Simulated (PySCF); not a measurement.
Cost of one run: shielding job, `C[Si@H](N)[NH][GeH3]`.

Method: GIAO PBE0/pcSseg-1 NMR shielding, non-relativistic, gas phase (PySCF 2.14.0, density-fitted response routines). Geometry: GFN2-xTB. Work: shieldings, charges and field gradients, density and orbital grids written, density fitting. A driver script takes a list of jobs; this job's settings line and coordinates (Å) are shown.

Command:
```bash
OMP_NUM_THREADS=1 python probes_run.py task.json out
```

Input:
```
{"job": {"kind": "nmr", "xc": "PBE0", "basis": "pcSseg-1"}, "charge": 0, "multiplicity": 1}
C     -2.173487    -0.856773    -0.073443
Si    -0.670918     0.213978     0.339555
N     -0.534723     1.413923    -0.894861
N      0.769827    -0.757127     0.317969
Ge     2.444685    -0.094742     0.278704
H     -3.084053    -0.281012     0.046375
H     -2.145323    -1.222370    -1.094552
H     -2.237253    -1.712649     0.588867
H     -0.760536     0.756072     1.708780
H     -1.320150     2.014241    -1.086667
H      0.322795     1.942767    -0.936215
H      0.659598    -1.676543    -0.077995
H      3.382499    -1.204047     0.640455
H      2.844889     0.463321    -1.062924
H      2.497735     1.008949     1.284039
```

Hardware: one thread of an Arm Neoverse N1 (shared host). PySCF's memory limit was set to 1040 MB.

Task: How large is the basis?

Result: 166 functions for 76 electrons, with 952 fitting functions; the fitted three-index integrals, 952 × 166 × 167/2 numbers of 8 bytes, come to 100 MiB.

Task: How long does the run take?

Result: About 52 s. The SCF took 12 cycles.

Task: How much memory does it need at the peak?

Result: About 0.72 GiB. Peak memory is the resident size of the whole Python process, interpreter and libraries included.

The SCF part of the output:
```
coarse grid: 53968 points
cycle   1  E = -2519.2478846439  dE = -3.671e-01  |g| = 1.040e+00  |ddm| = 3.489e+00
cycle   2  E = -2519.1542780370  dE =  9.361e-02  |g| = 1.192e+00  |ddm| = 1.399e+00
cycle   3  E = -2519.3648748500  dE = -2.106e-01  |g| = 1.578e-01  |ddm| = 9.716e-01
cycle   4  E = -2519.3696872376  dE = -4.812e-03  |g| = 6.122e-02  |ddm| = 1.649e-01
cycle   5  E = -2519.3703379442  dE = -6.507e-04  |g| = 9.918e-03  |ddm| = 5.109e-02
cycle   6  E = -2519.3703578590  dE = -1.991e-05  |g| = 3.390e-03  |ddm| = 1.152e-02
cycle   7  E = -2519.3703598909  dE = -2.032e-06  |g| = 6.964e-04  |ddm| = 3.012e-03
final grid: 111880 points
cycle   8  E = -2519.3703301716  dE = -1.553e-08  |g| = 8.567e-04  |ddm| = 2.119e-03
cycle   9  E = -2519.3703300363  dE =  1.353e-07  |g| = 1.204e-03  |ddm| = 1.658e-03
cycle  10  E = -2519.3703303253  dE = -2.890e-07  |g| = 9.393e-05  |ddm| = 9.557e-04
cycle  11  E = -2519.3703303273  dE = -1.955e-09  |g| = 2.326e-05  |ddm| = 1.016e-04
cycle  12  E = -2519.3703303274  dE = -9.868e-11  |g| = 3.259e-06  |ddm| = 1.798e-05
converged SCF energy = -2519.3703303274
```

On the final grid dE counts from the start density on that grid.

The host was shared with other jobs, so the times are rough.
